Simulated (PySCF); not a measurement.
From a computed spectrum to the compound

A species of 13 atoms with charge 0 has these harmonic modes (B3LYP, small Gaussian bases with core potentials, PySCF 2.14.0):

```
cm⁻¹  km/mol  symmetry
  28     0.8         a
  36     0.1         e
  36     0.1         e
  81     5.0         a
  99     0.7         e
  99     0.7         e
 320    12.5         e
 320    12.5         e
 329     0.7         a
 376    79.5         e
 376    79.5         e
 377     9.7         a
 418    46.7         a
 445    56.4         e
 445    56.4         e
1122     0.1         e
1122     0.1         e
1125     0.0         a
1404     1.6         a
1407     2.0         e
1407     2.0         e
1415     0.5         e
1415     0.5         e
1415     3.6         a
2961    24.6         e
2961    24.6         e
2963     0.1         a
3040     9.6         e
3040     9.6         e
3042    79.0         a
3054     7.2         a
3057    28.1         e
3057    28.1         e
```

Question: Which species is it, and in which structure?

Answer: Ce(CH3)3 (singlet in the valence; each metal's 4f electrons, 1 of them, lie in its core potential, out of spins and levels):
```xyz
13

Ce    0.0000    0.0000   -0.2456
C     2.2929    0.0009    0.7275
H     3.0858    0.2655   -0.0026
H     2.3753    0.7338    1.5544
H     2.5667   -0.9868    1.1493
C    -1.1472    1.9852    0.7275
H    -1.7728    2.5397   -0.0026
H    -1.8231    1.6901    1.5544
H    -0.4288    2.7162    1.1493
C    -1.1456   -1.9862    0.7275
H    -1.3130   -2.8051   -0.0026
H    -0.5521   -2.4239    1.5544
H    -2.1379   -1.7295    1.1493
```
Ideal gas at 298.15 K and 1 bar: S = 442.0 J/(mol K), Cp = 145.5 J/(mol K), H − H(0 K) = 30.8 kJ/mol (rigid rotor, harmonic modes, spin degeneracy alone, that of the 4f electrons in the core included; the modes under 60 cm⁻¹ make these uncertain). An lcecp potential fixes the number of 4f electrons, so in runs with it no electron can move into or out of that shell.
 The answer isn't unique; the calculation gave this one.

Run time: the PySCF run behind this (13 atoms in its input) took 4.1 min on 2 threads of Intel Xeon Platinum 8259CL (Skylake/Cascade Lake). The host was shared with other jobs, which can slow a run.
